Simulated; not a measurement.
`C=C[O][AlH][SnH3]` + `CCC` → `[CH3][AlH][SnH3]` + `C=COCC`  (formal exchange of groups at the Al–O bond)

Gas-phase electronic energies from the program, PBE0-D4/def2-TZVP geometries. CCSD(T)/CBS adds triple-zeta CCSD(T) − MP2 to the extrapolated MP2 energy (def2 sets, frozen cores). Functionals use def2-TZVPP. def2 core potentials past Kr. For Sn outer-core shells are correlated without core-valence functions, which leaves a few kJ/mol of doubt a bond. Each species was taken in one conformer, which may not be the lowest.

CCSD(T)/CBS gives +38.6 kcal/mol.

Q: Another level gave +38.9 kcal/mol. Which?
A. r2SCAN-D4/def2-TZVPP
B. CCSD/def2-TZVPP
C. HF/def2-TZVPP
D. PBE/def2-TZVPP

A: B. CCSD/def2-TZVPP 38.9, r2SCAN-D4 36.9, PBE 35.2, HF/def2-TZVPP 40.5 kcal/mol.

Largest T1 diagnostic among the species: 0.014.

From PBE to PBE0 (25 % exact exchange), in def2-TZVPP and without D4, ΔE moves by +1.1 kcal/mol. In def2-TZVPP, CCSD(T) changes the Hartree–Fock value by −2.1 kcal/mol (the triples alone add −0.6 kcal/mol) and MP2 changes it by −1.1 kcal/mol.

CCSD(T)/CBS has its own doubt, a few kJ/mol and more with outer-core shells, so smaller differences from it don't rank the levels.

Wall times of runs on species here: PBE0-D4/def2-TZVP vibrational analysis (3 runs), 1.7 to 2.7 min each. They ran on 2 to 4 threads of Arm Neoverse V1 or Arm Neoverse V2 (where recorded). Some shared hosts; development build.
